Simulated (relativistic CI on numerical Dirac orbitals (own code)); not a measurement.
## Level scheme of Mt16+

Computed by Dirac-Coulomb-Breit CI, separate exchange-only KLI orbitals for each configuration, a model potential for QED, unscaled Slater integrals (own radial code, finite nucleus).

Configuration list (outside the closed core [Xe] 4f14 5d10 6p6): 5f7 6s2, 5f9, 5f8 6s, 5f6 6s2 7s, 5f5 6s2 7s2, 5f7 7s2. Levels of other configurations are missing.

| No. | Configuration | Term | J | E (cm⁻¹) | % | Landé g | Lifetime (s) | jj configuration (%) |
| --- | --- | --- | --- | --- | --- | --- | --- | --- |
| 41 | 5f7 6s2 | 6G° | 9/2 | 116191.4 | 22 | 1.068 | 4.98e-04 | 5f5/2^4 5f7/2^3 (82) |
| 42 | 5f7 6s2 | 6F° | 5/2 | 117837.6 | 29 | 1.076 | 5.97e-04 | 5f5/2^4 5f7/2^3 (68) |
| 43 | 5f7 6s2 | 6P° | 7/2 | 119177.2 | 16 | 1.210 | 1.73e-04 | 5f5/2^3 5f7/2^4 (47) |
| 44 | 5f7 6s2 | 2I° | 11/2 | 119747.1 | 22 | 1.060 | 6.46e-04 | 5f5/2^4 5f7/2^3 (81) |
| 45 | 5f7 6s2 | 4G° | 7/2 | 120293.4 | 29 | 0.997 | 6.51e-04 | 5f5/2^4 5f7/2^3 (78) |
| 46 | 5f7 6s2 | 6F° | 3/2 | 120734.0 | 37 | 0.763 | 6.49e-04 | 5f5/2^4 5f7/2^3 (71) |
| 47 | 5f7 6s2 | 6H° | 15/2 | 122024.0 | 24 | 1.097 | 8.60e-04 | 5f5/2^4 5f7/2^3 (92) |
| 48 | 5f7 6s2 | 4I° | 13/2 | 122692.6 | 19 | 1.072 | 1.04e-03 | 5f5/2^4 5f7/2^3 (81) |
| 49 | 5f7 6s2 | 4I° | 15/2 | 122754.0 | 32 | 1.101 | 1.04e-03 | 5f5/2^4 5f7/2^3 (94) |
| 50 | 5f7 6s2 | 4L° | 17/2 | 124092.6 | 31 | 1.037 | 2.13e-03 | 5f5/2^4 5f7/2^3 (73) |
| 51 | 5f7 6s2 | 2H° | 9/2 | 124094.5 | 28 | 1.019 | 8.60e-04 | 5f5/2^4 5f7/2^3 (85) |
| 52 | 5f7 6s2 | 6G° | 7/2 | 126095.5 | 19 | 1.028 | 6.46e-04 | 5f5/2^4 5f7/2^3 (73) |
| 53 | 5f7 6s2 | 4H° | 11/2 | 126380.3 | 29 | 1.086 | 7.66e-04 | 5f5/2^4 5f7/2^3 (81) |
| 54 | 5f7 6s2 | 4H° | 9/2 | 126597.7 | 24 | 1.056 | 6.75e-04 | 5f5/2^4 5f7/2^3 (83) |
| 55 | 5f7 6s2 | 4L° | 19/2 | 126747.8 | 28 | 1.061 | 1.12e-02 | 5f5/2^4 5f7/2^3 (90) |
| 56 | 5f7 6s2 | 4I° | 13/2 | 126863.4 | 30 | 1.058 | 2.70e-03 | 5f5/2^4 5f7/2^3 (87) |
| 57 | 5f7 6s2 | 4L° | 17/2 | 128069.6 | 30 | 1.068 | 1.06e-03 | 5f5/2^4 5f7/2^3 (90) |
| 58 | 5f7 6s2 | 2I° | 13/2 | 128272.9 | 22 | 1.060 | 1.12e-03 | 5f5/2^4 5f7/2^3 (82) |
| 59 | 5f7 6s2 | 4D° | 3/2 | 128340.9 | 49 | 1.062 | 5.06e-04 | 5f5/2^4 5f7/2^3 (54) |
| 60 | 5f7 6s2 | 4D° | 1/2 | 128461.4 | 76 | 0.249 | 2.25e-03 | 5f5/2^4 5f7/2^3 (68) |
| 61 | 5f7 6s2 | 4H° | 7/2 | 130459.4 | 22 | 1.079 | 5.37e-04 | 5f5/2^4 5f7/2^3 (69) |
| 62 | 5f7 6s2 | 4G° | 9/2 | 130485.4 | 31 | 1.177 | 2.85e-04 | 5f5/2^3 5f7/2^4 (72) |
| 63 | 5f7 6s2 | 4G° | 5/2 | 131577.7 | 41 | 0.764 | 1.52e-03 | 5f5/2^4 5f7/2^3 (70) |
| 64 | 5f7 6s2 | 4G° | 11/2 | 134121.8 | 20 | 1.033 | 7.65e-04 | 5f5/2^4 5f7/2^3 (66) |
| 65 | 5f7 6s2 | 4D° | 5/2 | 136195.6 | 41 | 1.268 | 7.66e-04 | 5f5/2^4 5f7/2^3 (85) |
| 66 | 5f7 6s2 | 4G° | 7/2 | 136402.4 | 28 | 0.976 | 5.28e-04 | 5f5/2^4 5f7/2^3 (69) |
| 67 | 5f7 6s2 | 4G° | 11/2 | 137706.6 | 21 | 1.171 | 3.57e-04 | 5f5/2^3 5f7/2^4 (66) |
| 68 | 5f7 6s2 | 2L° | 17/2 | 138008.5 | 27 | 1.049 | 4.25e-04 | 5f5/2^3 5f7/2^4 (50) |
| 69 | 5f7 6s2 | 2I° | 13/2 | 138014.2 | 21 | 1.045 | 4.80e-04 | 5f5/2^4 5f7/2^3 (73) |
| 70 | 5f7 6s2 | 6P° | 5/2 | 138043.6 | 27 | 1.195 | 1.53e-04 | 5f5/2^3 5f7/2^4 (67) |

Energies count from the lowest computed level; ° marks odd parity; lifetimes are radiative, by E1, M1, E2, M2 decay to levels of this space only. Filled j subshells are mostly left out of the jj labels.

The mean weight of the leading LS term, summed over parents, in these 30 levels is 29 %, and that of the leading jj configuration (from the same eigenvectors) 75 %, so jj coupling describes them better and the LS labels are nominal.

At this charge energies of transitions that change n are usually good to better than 1 %, and those within a shell (Δn = 0) to a few per cent. Terms inside the open d or f shell come out 10 to 20 % too wide with unscaled integrals.

LS names give the leading component of a level, which can be under half, so a name can repeat, a term be missing and a line seem to break the LS rules.

Timing: the calculation behind this took 1.7 s of wall time on one thread (processor not recorded).
